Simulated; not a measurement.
Program: an electronic-structure code.

The input (input.yaml):

```yaml
crystal:
  periodic: [false, false, false]
  atoms:
    - { symbol: C, position_ang: [-1.128326, 1.272266, -0.388313] }
    - { symbol: Si, position_ang: [0.432629, 0.249328, -0.247789] }
    - { symbol: O, position_ang: [0.993584, -0.258919, -1.732317] }
    - { symbol: Si, position_ang: [0.226972, -1.668408, 1.075948] }
    - { symbol: I, position_ang: [2.141479, 1.710665, 0.835721] }
    - { symbol: H, position_ang: [-1.48379, 1.579344, 0.607838] }
    - { symbol: H, position_ang: [-0.957951, 2.18485, -0.98226] }
    - { symbol: H, position_ang: [-1.920363, 0.680448, -0.877001] }
    - { symbol: H, position_ang: [1.242387, 0.426136, -2.366388] }
    - { symbol: H, position_ang: [-0.780086, -2.606793, 0.48836] }
    - { symbol: H, position_ang: [-0.234703, -1.264069, 2.438864] }
    - { symbol: H, position_ang: [1.545267, -2.359847, 1.181437] }
basis:
  gaussian: { orbitals: def2-SVP }
hamiltonian:
  xc: r2scan
neb:
  order_check: false
  images: 7
  f_tol: 0.05
  max_iterations: 8
  max_displacement: 0.5
  optimiser: fire
  final_atoms:
    - { symbol: H, position_ang: [1.5905235, -2.29378913, 0.96192763] }
    - { symbol: H, position_ang: [-0.09988106, -1.29874987, 2.40539815] }
    - { symbol: H, position_ang: [-0.76528822, -2.55164525, 0.42774309] }
    - { symbol: H, position_ang: [1.65216925, -0.39804397, -1.9874854] }
    - { symbol: H, position_ang: [-1.99709255, 0.73338839, -0.85435575] }
    - { symbol: H, position_ang: [-1.06813368, 2.25809229, -0.93450629] }
    - { symbol: H, position_ang: [-1.56667417, 1.60060308, 0.65210198] }
    - { symbol: I, position_ang: [2.10311658, 1.74347173, 0.8629123] }
    - { symbol: Si, position_ang: [0.25877591, -1.6144174, 0.98943678] }
    - { symbol: O, position_ang: [0.81968178, 0.07249738, -1.85551853] }
    - { symbol: Si, position_ang: [0.36689103, 0.36113334, -0.27726249] }
    - { symbol: C, position_ang: [-1.21698937, 1.33246042, -0.35629146] }
  initial_path: idpp
```

Run as:

```bash
$ dft run input.yaml --threads 2 --pin off --max-ram 3072MiB --backend cpu --events-out ev --progress --plain --runs-dir out
```

Task: Does this input run?

Result: The input was rejected before any iteration.

```
Error: 10 input errors — fix all and re-run
  1. invalid value for `neb.final_atoms`: atom 0 is H but atom 0 of crystal.atoms is C — the final endpoint must list the same atoms in the same order
  2. invalid value for `neb.final_atoms`: atom 1 is H but atom 1 of crystal.atoms is Si — the final endpoint must list the same atoms in the same order
  3. invalid value for `neb.final_atoms`: atom 2 is H but atom 2 of crystal.atoms is O — the final endpoint must list the same atoms in the same order
  4. invalid value for `neb.final_atoms`: atom 3 is H but atom 3 of crystal.atoms is Si — the final endpoint must list the same atoms in the same order
  5. invalid value for `neb.final_atoms`: atom 4 is H but atom 4 of crystal.atoms is I — the final endpoint must list the same atoms in the same order
  6. invalid value for `neb.final_atoms`: atom 7 is I but atom 7 of crystal.atoms is H — the final endpoint must list the same atoms in the same order
  7. invalid value for `neb.final_atoms`: atom 8 is Si but atom 8 of crystal.atoms is H — the final endpoint must list the same atoms in the same order
  8. invalid value for `neb.final_atoms`: atom 9 is O but atom 9 of crystal.atoms is H — the final endpoint must list the same atoms in the same order
  9. invalid value for `neb.final_atoms`: atom 10 is Si but atom 10 of crystal.atoms is H — the final endpoint must list the same atoms in the same order
 10. invalid value for `neb.final_atoms`: atom 11 is C but atom 11 of crystal.atoms is H — the final endpoint must list the same atoms in the same order
```

Timing: the r2SCAN/def2-SVP path search behind this (12 atoms in its input) lasted 0.03 s of wall time on 2 threads of Intel Xeon Platinum 8488C (Sapphire Rapids). The host was shared, so the time is rough. The program was a development build.
